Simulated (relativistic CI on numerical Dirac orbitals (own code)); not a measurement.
# One change at a time: Mc XLVII

Base calculation: Dirac-Coulomb-Breit CI, separate exchange-only KLI orbitals for each configuration, QED by a radiative potential, unscaled Slater integrals.

Configuration list (outside the closed core [Kr] 4d10 4f14): 5s2.5p6.5d, 5s2.5p6.5f, 5s2.5p5.5d2, 5s2.5p6.5g, 5s2.5p5.5d.5f, 5s2.5p6.6s, 5s.5p6.5d2, 5s2.5p5.5d.5g, 5s2.5p6.6p, 5s.5p6.5d.5f, 5s2.5p6.6d, 5s2.5p5.5d.6s, 5s.5p6.5d.5g, 5s2.5p6.6f, 5s2.5p5.5d.6p, 5s2.5p6.7s, 5s2.5p6.6g, 5s2.5p6.7p, 5s.5p6.5f.6s, 5s2.5p5.5d.6d, 5p6.5d3, 5p5.5d4, 5p5.5d3.5f, 5p6.5d.5f2, 5p6.5f3, 5p5.5d2.5f2, 5p6.5f2.5g, 5p5.5d.5f3, 5p6.5f2.6s, 5s.5p6.5f2, 5s.5p5.5f3. Double excitations out of closed p, d and f shells are left out; levels of such configurations are missing from the list, as are those of other unlisted configurations, and high levels can miss mixing partners. These lack a partner that the ground configuration has and come out too high: 5s2.5p5.5d.5g, 5s2.5p5.5d.6s, 5s2.5p5.5d.6p, 5s2.5p5.5d.6d, 5s2.5p6.6p.

Variants: (1) configuration mixing switched off; (2) QED terms removed. Shifts of the energy above 5s2.5p6.5d 2D_3/2, in eV, for the lowest level and the first level of each name with at least 55 % of one term (blank where a level changes its place among those of its configuration and J or its character, or is not in the variant):

| Level | Base | Δ(1) | Δ(2) |
| --- | --- | --- | --- |
| 5s2.5p6.5d 2D_3/2 | 0.000 | 0.000 | 0.000 |
| 5s2.5p6.5d 2D_5/2 | 49.344 | -0.015 | -0.085 |
| 5s2.5p5.5d2 4D°_1/2 | 175.881 | -1.561 | +0.592 |
| 5s2.5p5.5d2 4G°_9/2 | 223.462 | -1.222 | +0.514 |
| 5s2.5p5.5d2 2H°_11/2 | 227.579 | -1.108 | +0.514 |
| 5s2.5p5.5d2 2G°_9/2 | 234.977 | -1.363 | +0.514 |
| 5s2.5p5.5d2 2F°_5/2 | 242.881 | +6.446 | +0.433 |
| 5s2.5p5.5d2 2P°_1/2 | 253.141 | -1.184 | +0.518 |
| 5s2.5p5.5d2 4G°_11/2 | 272.451 | -1.143 | +0.433 |
| 5s2.5p6.5f 2F°_5/2 | 285.519 | -7.131 | +0.164 |
| 5s2.5p6.5f 2F°_7/2 | 302.128 | -10.235 | +0.201 |
| 5s2.5p6.6s 2S_1/2 | 377.018 | -0.220 | -1.247 |
| 5s2.5p6.6p 2P°_1/2 | 438.083 | -0.022 | -0.428 |
| 5s2.5p5.5d.5f 4G_5/2 | 439.837 | -1.548 | +0.635 |

At this charge energies of transitions that change n are usually good to better than 1 %, and those within a shell (Δn = 0) to a few per cent.

Ionisation energy from the two ground configurations alone: base 1822.76 eV.

LS names give the leading component of a level, which can be under half, so a name can repeat, a term be missing and a line seem to break the LS rules.

Run times: 3 timed runs behind this needed 13 to 15 s of wall time each, on one thread of Arm Neoverse V1. The hosts were shared with other jobs.
